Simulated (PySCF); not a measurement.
Intended: CH₄OSn (SMILES [CH3][Sn][OH]), singlet, at a GFN2-xTB geometry (such geometries of metal compounds can be far from the true shape) (core potentials on Sn), PySCF with TPSS/def2-SVP.

The PySCF input:
```python
from pyscf import gto, scf, dft

mol = gto.M(
    atom='''
Sn    0.091515   -0.079954    0.383875
C     0.305278    1.690733   -1.014162
H    -0.358589    2.512080   -0.732502
H     0.043447    1.385743   -2.026546
H     1.320207    2.095599   -1.034065
O    -0.790653   -1.249615   -1.052311
H    -1.087260   -2.143209   -0.897167
''',
    basis='def2-svp',
    ecp={'Sn': 'def2-svp'},
    charge=0,
    spin=0,
    verbose=4,
)

mf = dft.RKS(mol)
mf.xc = ',tpss'
mf.kernel()
```

The log (banner, timings and long lists left out):

```
PySCF version 2.14.0

[INPUT] verbose = 4
[INPUT] num. atoms = 7
[INPUT] num. electrons = 40
[INPUT] charge = 0
[INPUT] spin (= nelec alpha-beta = 2S) = 0
[INPUT] symmetry False subgroup None
[INPUT] Mole.unit = angstrom
[INPUT] Symbol           X                Y                Z      unit          X                Y                Z       unit  Magmom
[...]
nuclear repulsion = 119.706140361296
number of shells = 34
number of NR pGTOs = 137
number of NR cGTOs = 74
basis = def2-svp
ecp = {'Sn': 'def2-svp'}

******** <class 'pyscf.dft.rks.RKS'> ********
method = RKS
initial guess = minao
damping factor = 0
level_shift factor = 0
DIIS = <class 'pyscf.scf.diis.CDIIS'>
diis_start_cycle = 1
diis_space = 8
diis_damp = 0
SCF conv_tol = 1e-09
SCF conv_tol_grad = None
SCF max_cycles = 50
direct_scf = True
direct_scf_tol = 1e-13
XC library pyscf.dft.libxc version 7.1.2
    S. Lehtola, C. Steigemann, M. J. T. Oliveira, and M. A. L. Marques,  SoftwareX 7, 1–5 (2018)
XC functionals = ,tpss
    J. Tao, J. P. Perdew, V. N. Staroverov, and G. E. Scuseria,  Phys. Rev. Lett. 91, 146401 (2003)
    J. P. Perdew, J. Tao, V. N. Staroverov, and G. E. Scuseria,  J. Chem. Phys. 120, 6898 (2004)
radial grids:
    Treutler-Ahlrichs [JCP 102, 346 (1995); DOI:10.1063/1.469408] (M4) radial grids

becke partition: Becke, JCP 88, 2547 (1988); DOI:10.1063/1.454033
pruning grids: <function nwchem_prune>
grids dens level: 3
symmetrized grids: False
atomic radii adjust function: <function treutler_atomic_radii_adjust>
small_rho_cutoff = 0
Set gradient conv threshold to 3.16228e-05
Initial guess from minao.
tot grids = 89392
init E= -277.842704295438
[...]
cycle= 1 E= -293.590732124372  delta_E= -15.7  |g|= 4.35  |ddm|= 7.17
[...]
cycle= 2 E= -235.79840198996  delta_E= 57.8  |g|= 10.7  |ddm|= 29.6
[...]
cycle= 3 E= -297.424900211278  delta_E= -61.6  |g|= 2.66  |ddm|= 29.4
[...]
cycle= 4 E= -294.672882723796  delta_E= 2.75  |g|= 3.36  |ddm|= 13.3
[...]
cycle= 5 E= -297.798673704205  delta_E= -3.13  |g|= 1.78  |ddm|= 13.6
[...]
cycle= 6 E= -298.582667353793  delta_E= -0.784  |g|= 1.05  |ddm|= 3.86
[...]
cycle= 7 E= -298.751351156197  delta_E= -0.169  |g|= 0.736  |ddm|= 1.87
[...]
cycle= 8 E= -298.841868395628  delta_E= -0.0905  |g|= 0.403  |ddm|= 0.994
[...]
cycle= 9 E= -298.880309223034  delta_E= -0.0384  |g|= 0.21  |ddm|= 0.578
[...]
cycle= 10 E= -298.883977416293  delta_E= -0.00367  |g|= 0.138  |ddm|= 0.242
[...]
cycle= 11 E= -298.887576714051  delta_E= -0.0036  |g|= 0.0755  |ddm|= 0.166
[...]
cycle= 12 E= -298.888854073004  delta_E= -0.00128  |g|= 0.0214  |ddm|= 0.0839
[...]
cycle= 13 E= -298.8889308725  delta_E= -7.68e-05  |g|= 0.0116  |ddm|= 0.0764
[...]
cycle= 14 E= -298.888999677362  delta_E= -6.88e-05  |g|= 0.0019  |ddm|= 0.0373
[...]
cycle= 15 E= -298.889000878666  delta_E= -1.2e-06  |g|= 0.000829  |ddm|= 0.00683
[...]
cycle= 16 E= -298.889001082769  delta_E= -2.04e-07  |g|= 0.000131  |ddm|= 0.00172
[...]
cycle= 17 E= -298.889001085521  delta_E= -2.75e-09  |g|= 9.55e-05  |ddm|= 0.000348
[...]
cycle= 18 E= -298.889001088204  delta_E= -2.68e-09  |g|= 1.62e-05  |ddm|= 0.000148
[...]
cycle= 19 E= -298.889001088254  delta_E= -4.91e-11  |g|= 1.05e-05  |ddm|= 5.34e-05
[...]
Extra cycle  E= -298.889001087335  delta_E= 9.19e-10  |g|= 5.99e-05  |ddm|= 0.000104
converged SCF energy = -298.889001087335
```

Problem. Diagnose this run.

Solution. A comma was put ahead of the name, which keeps the correlation part alone. The run ends without an error, but with the wrong result: -298.88900 Eh against -329.87951 Eh for the correct input (30.99 Eh). Signs: functional in use ,tpss in place of tpss. Mend: 'tpss'.
```diff
 mf = dft.RKS(mol)
-mf.xc = ',tpss'
+mf.xc = 'tpss'
 mf.kernel()
```
